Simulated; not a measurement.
Effect of the nuclear size on neutral copernicium, [Rn] 5f14 6d10 7s2. All-electron calculation, Dirac Kohn-Sham, BLYP, spin-unpolarised, spherical densities, finite nucleus; Fermi nuclear charge, rms radius 6.07 fm. Program: a radial shooting solver on a logarithmic mesh with Libxc functionals. The rms radius is varied about that value; shifts are against it.

| rms radius (fm) | total energy shift (eV) | density at nucleus (e/bohr^3) | 1s1/2 shift (meV) | 2s1/2 shift (meV) | 6s1/2 shift (meV) | 6p1/2 shift (meV) | 7s1/2 shift (meV) | 6d5/2 shift (meV) | 7p1/2 (empty) shift (meV) |
|---|---|---|---|---|---|---|---|---|---|
| 4.9119 | -970 | 4.261e+07 | -345000 | -73700 | -367 | -48.0 | -36.5 | 14.5 | 1.29 |
| 5.5859 | -408 | 3.782e+07 | -145000 | -31000 | -154 | -20.3 | -15.3 | 6.11 | 0.542 |
| 6.0716 | 0 | 3.5e+07 | 0.000 | 0.000 | 0.000 | 0.000 | 0.000 | 0.000 | 0.000 |
| 6.2841 | 179 | 3.39e+07 | 63800 | 13600 | 67.7 | 8.95 | 6.72 | -2.69 | -0.237 |
| 6.6909 | 524 | 3.197e+07 | 187000 | 39700 | 198 | 26.2 | 19.6 | -7.85 | -0.689 |

Slopes of the eigenvalues against <r^2> in GHz/fm^2, as finite differences over the two radii next to the reference (eigenvalue slopes, not the field-shift constants of lines): 1s1/2 6100000, 2s1/2 1300000, 6s1/2 6480, 6p1/2 853, 7s1/2 643, 6d5/2 -257, 7p1/2 (empty) -22.7.

Time and hardware: 5 timed runs behind this took 0.32 to 0.34 s of wall time each (median 0.33 s), on one thread (processor not recorded).
